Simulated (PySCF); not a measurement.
# What settings do to a single point of Ce(HCOO)4

The sound run of Ce(HCOO)4 (singlet) uses PySCF 2.14.0, RKS BP86, Ce lcecp-2-SVP with ECP46, O def2-SVP, C def2-SVP, H def2-SVP; non-relativistic Hamiltonian with scalar-relativistic core potentials where named; density fitting; no spin-orbit coupling, grid (50, 194), threshold 1e-8 Eh and 55 cycles, at the relaxed geometry:

```xyz
17

Ce    0.0000    0.0000    0.0000
O     0.8447    0.7149    2.1112
O     1.8915    1.4477    0.2989
C     1.7927    1.3807    1.5669
H     2.5403    1.9053    2.2121
O    -1.8916   -0.2988    1.4476
O    -0.8446   -2.1113    0.7149
C    -1.7927   -1.5669    1.3807
H    -2.5404   -2.2122    1.9052
O     1.8915   -1.4477   -0.2989
O     0.8447   -0.7149   -2.1112
C     1.7927   -1.3807   -1.5669
H     2.5403   -1.9053   -2.2121
O    -0.8446    2.1113   -0.7149
O    -1.8916    0.2988   -1.4476
C    -1.7927    1.5669   -1.3807
H    -2.5404    2.2122   -1.9052
```

There Ce1 has a Mulliken charge of 1.35 e and the dipole about the centre of mass is 0.00 D. Each run below changes one thing and starts from free metal ions and neutral atoms unless it says otherwise; with 55 cycles, smearing, a level shift and second-order steps follow where DIIS fails, and their cycles count. Energy shifts count from the sound run. On f atoms grids over 110 angular points are at least (60, 302).

```json
{"change": "H5 put 1.1 Å from Ce1, limit 74 cycles", "outcome": "converged", "cycles": "18", "energy shift (eV)": "17.97", "largest force component (eV/Å)": "34.04", "charge on Ce1 (e)": "1.06", "dipole about the centre of mass (D)": "1.01"}
{"change": "all coordinates × 1.05", "outcome": "converged", "cycles": "11", "energy shift (eV)": "1.63", "largest force component (eV/Å)": "3.33", "charge on Ce1 (e)": "1.41", "dipole about the centre of mass (D)": "0.00"}
{"change": "grid (40, 110)", "outcome": "converged", "cycles": "10", "energy shift (eV)": "0.0218", "largest force component (eV/Å)": "0.08", "charge on Ce1 (e)": "1.35", "dipole about the centre of mass (D)": "0.00"}
```

(1) How does the run with this change end: start from the bare core Hamiltonian, limit 81 cycles?

Unsound on purpose, so not properties of the compound: H5 put 1.1 Å from Ce1, limit 74 cycles.

Forces carry noise of the integration grid, about 0.01 to 0.03 eV/Å.

No frequency check is given that shows the relaxed geometry to be a minimum, and it was reached by following one of several unstable modes of a saddle point.

Answers

(1) outcome converged, cycles 17, energy shift (eV) 0.0000, largest force component (eV/Å) 0.01, charge on Ce1 (e) 1.35, dipole about the centre of mass (D) 0.00.

Timing: 6 timed runs behind this (inputs of 17 atoms) needed 13 s to 6.5 min of wall time each (median 19 s), on 4 threads of Intel Xeon Platinum 8488C (Sapphire Rapids). The hosts were shared, so the times are rough.
